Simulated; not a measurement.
Consider the substitution at a C–C bond: `CC#C[SiH3]` + `C#CS` → `C#CSC` + `C#C[SiH3]`.

Program: an electronic-structure code. Geometries: PBE0-D4/def2-TZVP. ΔE: electronic, gas phase. CBS: MP2 limit from def2 TZ/QZ plus the TZ coupled-cluster correction, frozen cores. This one scheme is used for every species. Functionals use def2-TZVPP. B3LYP here is the variant with VWN-RPA as its local correlation; programs differ in this. HSE06 is defined as in plane-wave codes. Each species was taken in one conformer, which may not be the lowest.

`CC#C[SiH3]`:

```xyz
10

C    -0.355    1.252   -1.816
C    -0.125    0.442   -0.638
C     0.067   -0.234    0.345
Si    0.355   -1.253    1.818
H    -0.123    0.690   -2.724
H     0.272    2.147   -1.800
H    -1.399    1.570   -1.870
H    -0.480   -0.764    2.944
H     1.785   -1.183    2.211
H     0.002   -2.667    1.531
```

`C#CS`:

Cartesian coordinates in Å:
```
C -0.780 0.469 0.857
C 0.034 0.209 0.010
S 1.203 -0.017 -1.175
H -1.503 0.687 1.607
H 1.046 -1.348 -1.300
```

`C#CSC`:

Cartesian coordinates in Å:
```
C -1.048 -1.996 0.299
C -0.864 -0.820 0.486
S -0.667 0.814 0.793
C 0.741 1.188 -0.276
H -1.209 -3.035 0.133
H 1.611 0.606 0.023
H 0.490 0.994 -1.318
H 0.946 2.250 -0.141
```

`C#C[SiH3]`:

```xyz
7

C    -0.379    1.890   -0.358
C    -0.146    0.728   -0.138
Si    0.206   -1.030    0.195
H    -0.585    2.918   -0.552
H     1.374   -1.457   -0.614
H     0.507   -1.205    1.637
H    -0.978   -1.844   -0.170
```

```csv
level,ΔE (kcal/mol),difference from CCSD(T)/CBS
PBE-D4,6.9,1.5
revPBE-D4,6.1,0.7
BLYP-D4,6.0,0.6
B3LYP-D4,6.6,1.2
r2SCANh-D4,7.0,1.6
HSE06-D4,7.3,1.9
BHLYP-D4,6.9,1.5
CAM-B3LYP-D4,7.0,1.6
r2SCAN,6.9,1.5
HSE06,7.5,2.1
RPA@PBE/def2-TZVPP,5.6,0.2
MP2/def2-SVP,8.8,3.4
HF/def2-TZVPP,7.2,1.8
CCSD(T)/def2-TZVPP,6.0,0.6
HF/def2-QZVPP,7.1,1.7
HF/CBS(def2),7.1,1.7
CCSD(T)/CBS,5.4,0
```

Largest T1 diagnostic among the species: 0.013.

In def2-TZVPP, CCSD(T) changes the Hartree–Fock value by −1.2 kcal/mol (the triples alone add −0.4 kcal/mol) and MP2 changes it by −1.4 kcal/mol. At CCSD(T), def2-SVP lies +3.5 kcal/mol from the extrapolated value and def2-TZVPP +0.6 kcal/mol. Leaving LDA and LC-ωPBE aside and taking each functional with its dispersion term where it has one, the values, not all of them listed here, spread over 1.6 kcal/mol, from BLYP-D4 to B97M-V. LDA lies +1.5 kcal/mol from PBE without D4.

CCSD(T)/CBS has its own doubt, a few kJ/mol and more with outer-core shells, so smaller differences from it don't rank the levels.

Wall times of runs on species here (5 to 10 atoms): CCSD(T)/def2-SVP single point (4 runs), 0.6 to 3.6 s each; BLYP-D4/def2-TZVPP single point (4 runs), 0.7 to 2.4 s each; BHLYP-D4/def2-TZVPP single point (4 runs), 0.95 to 3.4 s each; r2SCANh-D4/def2-TZVPP single point (4 runs), 1.4 to 5.5 s each; PBE0-D4/def2-TZVP relaxation (4 runs), 4.9 to 24 s each; CCSD(T)/def2-QZVPP single point, 2.2 min. They ran on 2 threads of Arm Neoverse V1 (where recorded). Some hosts were shared, so the times are rough. The program was a development build.
